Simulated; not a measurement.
Nd (SMILES [Nd]), quintet (core potentials on Nd). Base run: PBE/def2-SV(P).

Geometry (Å):
```xyz
1

Nd     0.0000     0.0000     0.0000
```
Charge 0, spin multiplicity 5.
Orbitals are unrestricted.
All else is at the program's defaults.
Base energy -561.30255 Eh.

Variants of this job, named by their change:

| change | ΔE vs base (eV) | <S^2> |
|---|---|---|
| base | 0.00 | 6.003 |
| charge = 0; multiplicity = 7 | [?] | [?] |
| reference = restricted open-shell | 0.04 | 6.000 |
| charge = 0; multiplicity = 3 | [?] | [?] |
| charge = 1; multiplicity = 4 | [?] | [?] |
| charge = 2; multiplicity = 5; reference = restricted open-shell | 16.58 | 6.000 |
| charge = 2; multiplicity = 5 | 16.54 | 6.002 |
| charge = 1; multiplicity = 2 | 7.00 | 2.752 |
| charge = 0; multiplicity = 9 | 19.11 | 20.003 |
| charge = 1; multiplicity = 2; reference = restricted open-shell | 8.81 | 0.750 |
| charge = 0; multiplicity = 3; reference = restricted open-shell | 2.27 | 2.000 |
| charge = -1; multiplicity = 2 | 1.61 | 2.759 |

Problem. Complete the blanks.

Solution. 
- charge = 0; multiplicity = 7, ΔE vs base (eV): 1.65
- charge = 0; multiplicity = 7, <S^2>: 12.001
- charge = 0; multiplicity = 3, ΔE vs base (eV): 1.33
- charge = 0; multiplicity = 3, <S^2>: 3.001
- charge = 1; multiplicity = 4, ΔE vs base (eV): 5.72
- charge = 1; multiplicity = 4, <S^2>: 4.753

All states are at the same geometry, so the differences are vertical. Another spin state of an ion may lie lower. Anions depend strongly on diffuse functions, and one that lies above the neutral species isn't bound at this level. A row whose <S^2> is well above S(S+1) is a mixture of spin states.
